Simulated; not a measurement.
Og, configuration [Rn] 5f14 6d10 7s2 7p4 7d2 (a chosen configuration; the ground configuration is not known). All-electron calculation, scalar-relativistic Kohn-Sham, PBEsol, spin-polarised, spherical densities, finite nucleus; open shells are filled with parallel spins first (spin-orbit coupling, left out, can overturn this in heavy ions); Fermi nuclear charge, rms radius 6.14 fm (estimated from 0.836 A^(1/3) + 0.57 fm). Program: a radial shooting solver on a logarithmic mesh with Libxc functionals.

Local quantities along the radius. ELF = 1/(1 + alpha^2) is the electron localisation function; alpha = (tau - tau_W)/tau_unif compares the Pauli kinetic energy density with that of the uniform gas (summed over spins). tau is taken from the large components.

```
   r/bohr * ELF (the largest magnitude, 1, reaches the edge; | marks zero)
0.0005966 |                                                      *
0.0007058 |                                                      *
0.0008349 |                                                      *
0.0009876 |                                                      *
 0.001178 |                                                      *
 0.001393 |                                                      *
 0.001648 |                                                      *
 0.001949 |                                                      *
 0.002306 |                                                      *
 0.002728 |                                                      *
 0.003227 |                                                      *
 0.003817 |                                                     *
 0.004516 |                                                    *
 0.005342 |                                                  *
  0.00637 |                                             *
 0.007535 |                                    *
 0.008913 |                          *
  0.01054 |                   *
  0.01247 |                 *
  0.01475 |                     *
  0.01745 |                            *
  0.02065 |                                    *
  0.02442 |                                        *
  0.02889 |                                        *
  0.03418 |                                    *
  0.04075 |                          *
  0.04821 |                   *
  0.05703 |                    *
  0.06746 |                             *
   0.0798 |                                    *
   0.0944 |                                    *
   0.1117 |                           *
   0.1321 |                  *
   0.1563 |                      *
   0.1848 |                                 *
   0.2204 |                                     *
   0.2607 |                              *
   0.3084 |                 *
   0.3649 |                  *
   0.4316 |                               *
   0.5106 |                                  *
    0.604 |                             *
   0.7145 |                       *
   0.8452 |                        *
   0.9998 |                             *
    1.183 |                              *
     1.41 |                           *
    1.668 |                        *
    1.973 |                        *
    2.334 |                          *
    2.762 |                         *
    3.267 |                   *
    3.864 |           *
    4.571 |        *
    5.407 |      *
    6.397 |     *
    7.628 |   *
    9.023 | *
    10.67 |*
    12.63 *
    14.94 *
    17.67 *
```

On this mesh the ELF has minima near r = 0.012, 0.048, 0.13, 0.31, 0.71 bohr, which separate the shells, and maxima near 0.029 (0.75), 0.080 (0.67), 0.22 (0.70), 0.51 (0.64), 1.2 (0.56), 2.3 (0.49).

Self-consistent cycle (total energy in hartree, residual of the potential): 1: -54150.98290, 2e+01; 2: -54151.94834, 1e+01; 3: -54145.67478, 1e+00; 4: -54144.53937, 2e-01; 5: -54144.50019, 2e-02; 6: -54144.50973, 3e-03; 7: -54144.51034, 3e-04; 8: -54144.51046, 3e-05; 9: -54144.51044, 8e-06; 10: -54144.51044, 5e-06; 11: -54144.51044, 9e-08; 12: -54144.51044, 6e-08; 13: -54144.51044, 1e-08.

Time and hardware: the run behind this took 0.37 s of wall time on one thread of Arm Neoverse V2. The host was shared with other jobs.
